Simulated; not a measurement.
All-electron atom: the helium ion He+ in 2p1 (not the ground configuration).

Method: scalar-relativistic Kohn-Sham, LDA (Slater exchange, Perdew-Wang correlation), spin-polarised, spherical densities, point nucleus; open shells are filled with parallel spins first; computed with a radial shooting solver on a logarithmic mesh with Libxc functionals.

Energy parts (hartree):
| part | energy |
|---|---|
| total | -0.49155 |
| kinetic | 0.48278 |
| electron-nucleus | -0.98263 |
| Hartree | 0.17861 |
| exchange-correlation | -0.17029 |

Orbitals (lengths in bohr, moments of r in powers of bohr):
orbital  occ.  eigenvalue (hartree)   <1/r>
2p up       1              -0.36677  0.4913

The highest occupied level is 2p up at -9.980 eV. Summed over all electrons, <r^2> = 7.759 bohr^2, which gives a Langevin (diamagnetic) susceptibility term of -6.15 x 10^-6 cm^3/mol.

Time and hardware: the run behind this needed 0.03 s (wall time) on one thread (processor not recorded).
